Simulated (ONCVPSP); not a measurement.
## An odd input for ONCVPSP 4.0.1 (uranium)

Command:

```bash
oncvpsp.x < U.dat > U.out
```

Input:

```
# ATOM AND REFERENCE CONFIGURATION
# atsym  z   nc   nv     iexc    psfile
  U 92.00   13    5        4      upf
#
#   n    l    f
    1    0    2.00
    2    0    2.00
    2    1    6.00
    3    0    2.00
    3    1    6.00
    3    2   10.00
    4    0    2.00
    4    1    6.00
    4    2   10.00
    4    3   14.00
    5    0    2.00
    5    1    6.00
    5    2   10.00
    5    3    3.00
    6    0    2.00
    6    1    6.00
    6    2    1.00
    7    0    2.00
#
# PSEUDOPOTENTIAL AND OPTIMIZATION
# lmax
    3
#
#   l,   rc,      ep,       ncon, nbas, qcut
    0    2.65    0.00    3    8    6.00
    1    2.35    0.00    3    6    6.90
    2    3.00    0.00    4    9    3.40
    3    1.50    0.00    4    9   12.10
#
# LOCAL POTENTIAL
# lloc, lpopt,  rc(5),   dvloc0
    3    5    1.50    0.00
#
# VANDERBILT-KLEINMAN-BYLANDER PROJECTORs
# l, nproj, debl
    0    3    2.50
    1    1    2.20
    2    2    2.00
    3    0    2.60
#
# MODEL CORE CHARGE
# icmod, fcfact, rcfact
    3    4.50    1.30
#
# LOG DERIVATIVE ANALYSIS
# epsh1, epsh2, depsh
    5.00   -3.00    0.02
#
# OUTPUT GRID
# rlmax, drl
    6.00    0.01
#
# TEST CONFIGURATIONS
# ncnf
    4
# nvcnf
#   n    l    f
    5
    5    3    3.00
    6    0    2.00
    6    1    6.00
    6    2    1.00
    7    0    1.00
#
    5
    5    3    3.00
    6    0    2.00
    6    1    6.00
    6    2    1.00
    7    0    0.00
#
    5
    5    3    3.00
    6    0    2.00
    6    1    6.00
    6    2    0.00
    7    0    0.00
#
    5
    5    3    3.00
    6    0    2.00
    6    1    6.00
    6    2    2.00
    7    0    1.00
#
```

This is an input that runs to its end, with one change: epsh1 and epsh2 swapped. The unchanged file is no sound one. Note: ghosts flagged at negative energy: s at -201.9 eV, p at -126.6 eV; GHOST(+) flagged for d at 54.1 eV. A true bound ghost makes a file unfit for plane-wave use.

Problem. How does the run end?

Solution. The program refuses the input: "test_data: must have epsh2 > epsh1".

```
ONCVPSP  (Optimized Norm-Conservinng Vanderbilt PSeudopotential)
scalar-relativistic version 4.0.1

test_data: must have epsh2 > epsh1
ERROR: test_data found   1 ERROR; stopping
```
